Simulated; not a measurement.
Gas-phase electronic energies from the program, PBE0-D4/def2-TZVP geometries. CBS: MP2 limit from def2 TZ/QZ plus the TZ coupled-cluster correction, frozen cores. DFT in def2-TZVPP. B3LYP here is the variant with VWN-RPA as its local correlation; programs differ in this. Each species was taken in one conformer, which may not be the lowest.

`[SiH3]BB1CC1` + `OBS` → `[SiH3]OBS` + `BB1CC1`  (cleavage of the Si–B bond)

```json
{"level": "r2SCAN-D4", "ΔE (kJ/mol)": "-72.5", "difference from CCSD(T)/CBS": "11.1"}
{"level": "ωB97X-V", "ΔE (kJ/mol)": "-83.2", "difference from CCSD(T)/CBS": "0.4"}
{"level": "ωB97M-V", "ΔE (kJ/mol)": "-84.5", "difference from CCSD(T)/CBS": "-0.9"}
{"level": "B2PLYP", "ΔE (kJ/mol)": "-87.2", "difference from CCSD(T)/CBS": "-3.6"}
{"level": "PBE", "ΔE (kJ/mol)": "-56.0", "difference from CCSD(T)/CBS": "27.6"}
{"level": "r2SCAN", "ΔE (kJ/mol)": "-72.6", "difference from CCSD(T)/CBS": "11.0"}
{"level": "B3LYP", "ΔE (kJ/mol)": "-83.9", "difference from CCSD(T)/CBS": "-0.3"}
{"level": "HF/def2-TZVPP", "ΔE (kJ/mol)": "-114.8", "difference from CCSD(T)/CBS": "-31.2"}
{"level": "MP2/def2-TZVPP", "ΔE (kJ/mol)": "-88.5", "difference from CCSD(T)/CBS": "-4.9"}
{"level": "SCS-MP2/def2-TZVPP", "ΔE (kJ/mol)": "-94.4", "difference from CCSD(T)/CBS": "-10.8"}
{"level": "CCSD/def2-TZVPP", "ΔE (kJ/mol)": "-86.5", "difference from CCSD(T)/CBS": "-2.9"}
{"level": "CCSD(T)/def2-TZVPP", "ΔE (kJ/mol)": "-81.4", "difference from CCSD(T)/CBS": "2.2"}
{"level": "MP2/def2-QZVPP", "ΔE (kJ/mol)": "-90.5", "difference from CCSD(T)/CBS": "-6.9"}
{"level": "HF/CBS(def2)", "ΔE (kJ/mol)": "-117.4", "difference from CCSD(T)/CBS": "-33.8"}
{"level": "MP2/CBS(def2)", "ΔE (kJ/mol)": "-90.7", "difference from CCSD(T)/CBS": "-7.1"}
{"level": "CCSD/CBS(def2)", "ΔE (kJ/mol)": "-88.7", "difference from CCSD(T)/CBS": "-5.1"}
{"level": "CCSD(T)/CBS", "ΔE (kJ/mol)": "-83.6", "difference from CCSD(T)/CBS": "0"}
```

Largest T1 diagnostic among the species: 0.016.

In def2-TZVPP, CCSD(T) changes the Hartree–Fock value by +33.3 kJ/mol (the triples alone add +5.1 kJ/mol) and MP2 changes it by +26.3 kJ/mol. From PBE to PBE0 (25 % exact exchange), in def2-TZVPP and without D4, ΔE moves by −10.2 kJ/mol.

CCSD(T)/CBS has its own doubt, a few kJ/mol and more with outer-core shells, so smaller differences from it don't rank the levels.

Wall times of runs on species here (6 to 13 atoms): PBE0-D4/def2-TZVPP single point (4 runs), 0.85 to 3.9 s each on 2 to 4 threads; B97M-V/def2-TZVPP single point (3 runs), 2.1 to 9.5 s each on 2 threads; wB97X-V/def2-TZVPP single point (4 runs), 2.2 to 13 s each on 2 to 4 threads; MP2/def2-QZVPP single point (4 runs), 4.2 to 28 s each on 2 to 4 threads; PBE0-D4/def2-TZVP relaxation (4 runs), 6 to 40 s each on 2 to 4 threads; PBE0-D4/def2-TZVP vibrational analysis (3 runs), 20 s to 2.2 min each on 2 threads. They ran on AMD EPYC 7B13 or Arm Neoverse V2 (where recorded). Some hosts were shared with other jobs. The program was a development build.
